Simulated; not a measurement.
Reactions of ClH3SSi, SMILES `S[SiH2]Cl`.

Gas-phase electronic energies from the program, PBE0-D4/def2-TZVP geometries. CBS: MP2 limit from def2 TZ/QZ plus the TZ coupled-cluster correction, frozen cores. This one scheme is used for every species, atoms too. DFT in def2-TZVPP. B3LYP here is the variant with VWN-RPA as its local correlation; programs differ in this. No spin–orbit coupling; open shells (•) take unrestricted orbitals. Spin–orbit coupling would lower the free atoms: a little for Cl, F, S, Si. Bonds to Ge are less sure, by a few kJ/mol each and by 10 to 20 or more in all where they break to atoms, as the def2 sets lack core-valence functions. Scalar relativity is left out up to krypton. One conformer a species, not always the lowest.

```csv
reaction,CCSD(T)/CBS(def2) (eV)
`S[SiH2]Cl` → Cl• + 3 H• + S• + Si•,18.41
`S[SiH2]Cl` → HCl + `[SiH]S`,?
`S[SiH2]Cl` + H₂S → `S[SiH2]S` + HCl,0.41
`S[SiH2]Cl` + `[OH]`• → `S[SiH]Cl`• + H₂O,-1.29
`S[SiH2]Cl` + `C=[C](Cl)[AlH][CH3]` → `C=C(Cl)[SiH2]S` + `[CH3][AlH][Cl]`,?
`S[SiH2]Cl` + F• → `S[SiH]Cl`• + H–F,-1.98
`S[SiH2]Cl` + `[SH][GeH2][Cl]` → `Cl[SiH2][S][GeH2][Cl]` + H₂S,?
`S[SiH2]Cl` + `O[SiH3]` → `[SiH3]O[SiH2]S` + HCl,-0.21
`S[SiH2]Cl` → H₂S + `[SiH]Cl`,2.65
`S[SiH2]Cl` + `CCS` → `CCS[SiH2]Cl` + H₂S,-0.04
```

(1) Fill in the missing values. (Estimate.)

Largest T1 diagnostic: 0.016, for `[SiH]S`.

Results:

(1) The calculation gave: `S[SiH2]Cl` → HCl + `[SiH]S`: +2.70 eV; `S[SiH2]Cl` + `C=[C](Cl)[AlH][CH3]` → `C=C(Cl)[SiH2]S` + `[CH3][AlH][Cl]`: -0.68 eV; `S[SiH2]Cl` + `[SH][GeH2][Cl]` → `Cl[SiH2][S][GeH2][Cl]` + H₂S: -0.10 eV.

Wall-clock times of runs on species here (2 to 12 atoms): PBE0-D4/def2-TZVPP single point (19 runs), 0.15 to 15 s each on 2 to 4 threads, plus one NVIDIA H100 GPU for one of the runs; PBE0-D4/def2-TZVP vibrational analysis (16 runs), 0.8 s to 3.1 min each on 2 to 4 threads. They ran on various AMD EPYC, Arm Neoverse and Intel Xeon processors (where recorded). Some hosts and some GPUs were shared, so the times are rough. The program was a development build.
